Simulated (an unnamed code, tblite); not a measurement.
Species of one formula, C₃H₁₂GaN (singlet), each relaxed with PBE-D4/def2-SVP in the unnamed code.

The xTB rows come from tblite. Correlated methods freeze 13 core orbitals; core or outer-core shells of Ga are correlated, in sets that lack core-valence functions.

Other spin states weren't relaxed.

A: Ga(NMe3)H3 (C3H12GaN)

B: Ga(NH3)Me3 (C3H12GaN)

Task: Estimate which lies lowest at each level, and how far above it the others are (kJ/mol).

Result: 
```csv
level,A,B
GFN1-xTB,0.0,39.0
GFN2-xTB,0.0,129.9
HF/STO-3G,103.3,0.0
HF/def2-SVP,111.7,0.0
HF/def2-TZVP,124.6,0.0
LDA (SPW92)/def2-TZVP,111.5,0.0
PBE-D4/def2-SVP,112.8,0.0
PBE-D4/def2-TZVP,137.4,0.0
r2SCAN-D4/def2-TZVP,139.1,0.0
r2SCANh-D4/def2-TZVP,139.2,0.0
PBE0-D4/def2-SVP,117.2,0.0
PBE0-D4/def2-TZVP,136.7,0.0
BHLYP-D4/def2-TZVP,128.9,0.0
MP2/def2-SVP,122.1,0.0
MP2/def2-TZVP,152.9,0.0
CCSD/def2-SVP,109.9,0.0
CCSD(T)/def2-SVP,107.5,0.0
```
Point groups (tolerance 0.1 Å): A not assigned, B not assigned. From def2-SVP to def2-TZVP the PBE0 values move by up to 19.5 kJ/mol, so results in the small set are rough.

Time and hardware: 26 timed runs behind this (inputs of 17 atoms) needed up to 27 s of wall time each (median 2.8 s), on 1 to 4 threads of Arm Neoverse V2. The hosts were shared, and the unnamed code was a development build.
